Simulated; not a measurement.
Reaction (redistribution): `C=[C](F)[GeH2][CH3]` + `[AlH2][CH2][SiH3]` → `[CH3][GeH2][CH2][AlH2]` + `C=C(F)[SiH3]`

Computed with an electronic-structure code on PBE0-D4/def2-TZVP structures; ΔE is electronic, products minus reactants. CCSD(T)/CBS adds triple-zeta CCSD(T) − MP2 to the extrapolated MP2 energy (def2 sets, frozen cores). Functionals use def2-TZVPP. For Ge outer-core shells are correlated without core-valence functions, which leaves a few kJ/mol of doubt a bond. Scalar relativity is left out up to krypton. One conformer a species, not always the lowest.

(1) Is it downhill or uphill in electronic energy at CCSD(T)/CBS, and by how much? (Estimate.)

(2) What do these levels give: PBE0, CCSD(T)/def2-TZVPP, HF/def2-QZVPP, MP2/def2-QZVPP, HF/CBS(def2), CCSD/CBS(def2)? (Best estimate.)

Largest T1 diagnostic among the species: 0.013.

Answers

(1) Computed: Uphill: ΔE = +4.8 kJ/mol.

(2) The program gave: PBE0 3.5, CCSD(T)/def2-TZVPP 6.6, HF/def2-QZVPP 17.1, MP2/def2-QZVPP 5.9, HF/CBS(def2) 17.2, CCSD/CBS(def2) 6.7 kJ/mol.

In def2-TZVPP, CCSD(T) changes the Hartree–Fock value by −10.3 kJ/mol (the triples alone add −1.9 kJ/mol) and MP2 changes it by −10.1 kJ/mol.

Wall times of runs on species here (9 to 13 atoms): PBE0-D4/def2-TZVPP single point (4 runs), 1.7 to 4.3 s each; CCSD(T)/def2-TZVPP single point (4 runs), 18 s to 6.8 min each. They ran on 2 to 4 threads of various Arm Neoverse and Intel Xeon processors. The hosts were shared, so the times are rough. The program was a development build.
